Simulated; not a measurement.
Reaction (redistribution): `B[SiH](F)[SeH]` + `B[Si](F)(F)F` → `B[SiH](B)F` + `F[Si](F)(F)[SeH]`

Isolated molecules relaxed with PBE0-D4/def2-TZVP; ΔE leaves out vibrations. CCSD(T)/CBS adds triple-zeta CCSD(T) − MP2 to the extrapolated MP2 energy (def2 sets, frozen cores). Functionals use def2-TZVPP. For Se outer-core shells are correlated without core-valence functions, which leaves a few kJ/mol of doubt a bond. Scalar relativity is left out up to krypton. One conformer a species, not always the lowest. Close contacts that the SMILES don't draw, and that count in the energies: Se···B 2.25 Å in `B[SiH](F)[SeH]`.

`B[SiH](F)[SeH]`:

```xyz
8

B    -1.088    0.362    0.082
Si    0.813    0.645   -0.083
F     1.875    0.450    1.092
Se   -0.088   -1.488   -0.712
H    -1.710    0.763   -0.861
H    -1.620    0.108    1.117
H     1.555    1.180   -1.248
H     0.264   -2.020    0.613
```

`B[Si](F)(F)F`:

Cartesian coordinates in Å:
```
B 0.320 -0.132 -1.174
Si -0.208 0.106 0.744
F 0.702 -0.804 1.666
F -0.065 1.586 1.280
F -1.713 -0.314 0.990
H 0.094 -1.171 -1.716
H 0.869 0.728 -1.790
```

`B[SiH](B)F`:

```xyz
9

B    -1.391   -0.279    0.904
Si    0.501    0.224    0.492
B     0.793    0.079   -1.482
F     0.918    1.661    1.090
H    -2.175    0.467    1.408
H    -1.761   -1.379    0.612
H     1.384   -0.791    1.148
H     1.101    1.005   -2.171
H     0.631   -0.986   -2.002
```

`F[Si](F)(F)[SeH]`:

Cartesian coordinates in Å:
```
F 0.872 -0.278 1.465
Si -0.064 -0.467 0.213
F -1.311 -1.320 0.651
F 0.768 -1.302 -0.831
Se -0.820 1.462 -0.614
H 0.555 1.905 -0.884
```

```
             level  ΔE (kJ/mol)
         r2SCAN-D4         31.0
           ωB97X-V         21.1
           ωB97M-V         27.3
               PBE         41.9
            r2SCAN         30.8
SCS-MP2/def2-TZVPP         25.5
SCS-MP2/def2-QZVPP         23.3
     MP2/CBS(def2)         33.6
```

Task: What does CCSD(T)/CBS give? (Estimate.)

Result: the program gave: +23.8 kJ/mol. The listed levels differ from it by 7.2, -2.7, 3.5, 18.1, 7.0, 1.7, -0.5, 9.8 kJ/mol.

Largest T1 diagnostic among the species: 0.013.

In def2-TZVPP, CCSD(T) changes the Hartree–Fock value by +48.9 kJ/mol (the triples alone add +8.1 kJ/mol) and MP2 changes it by +58.7 kJ/mol. From PBE to PBE0 (25 % exact exchange), in def2-TZVPP and without D4, ΔE moves by −7.6 kJ/mol.

CCSD(T)/CBS has its own doubt, a few kJ/mol and more with outer-core shells, so smaller differences from it don't rank the levels.

Wall-clock times of runs on species here (6 to 9 atoms): PBE0-D4/def2-TZVPP single point (4 runs), 1.9 to 19 s each; B97M-V/def2-TZVPP single point (3 runs), 5.5 to 49 s each; wB97X-V/def2-TZVPP single point (4 runs), 5.5 to 43 s each; MP2/def2-QZVPP single point (4 runs), 13 s to 1.7 min each; PBE0-D4/def2-TZVP relaxation (4 runs), 17 s to 2.3 min each; CCSD(T)/def2-TZVPP single point (4 runs), 70 s to 3.9 min each. They ran on 2 to 4 threads of various Arm Neoverse and Intel Xeon processors (where recorded). Some hosts were shared with other jobs. The program was a development build.
